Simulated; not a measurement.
Results of a calculation; reference values are marked as such.
Problem. The mean radii <r> (bohr) of the occupied orbitals of an atom or ion are listed with their occupations. Code: a radial shooting solver on a logarithmic mesh with Libxc functionals. Model: Dirac Kohn-Sham, BLYP, spin-unpolarised, spherical densities, finite nucleus; Fermi nuclear charge, rms radius of each element as measured or else 0.836 A^(1/3) + 0.57 fm.

| orbital | occ. | <r> |
|---|---|---|
| 1s1/2 | 2 | 0.01240 |
| 2s1/2 | 2 | 0.05114 |
| 2p1/2 | 2 | 0.04098 |
| 2p3/2 | 4 | 0.05205 |
| 3s1/2 | 2 | 0.1333 |
| 3p1/2 | 2 | 0.1246 |
| 3p3/2 | 4 | 0.1443 |
| 3d3/2 | 4 | 0.1239 |
| 3d5/2 | 6 | 0.1296 |
| 4s1/2 | 2 | 0.2845 |
| 4p1/2 | 2 | 0.2810 |
| 4p3/2 | 4 | 0.3164 |
| 4d3/2 | 4 | 0.3082 |
| 4d5/2 | 6 | 0.3180 |
| 4f5/2 | 6 | 0.2962 |
| 4f7/2 | 7 | 0.3007 |

Name the element and its charge. Open shells, if any, fill j = l - 1/2 first.

Solution. Z = 98, californium, charge +39: Cf39+ in [Kr] 4d10 4f13. The 1s radius gives Z: for a bare nucleus <r> = (2 gamma + 1)/(2Z) with gamma = sqrt(1 - (Z/c)^2), 0.01223 bohr for Z = 98, and screening makes it slightly larger (0.01240 here). The occupations add up to 59, and the charge is Z minus that.

Time and hardware: the calculation behind this needed 0.11 s of wall time on one thread (processor not recorded).
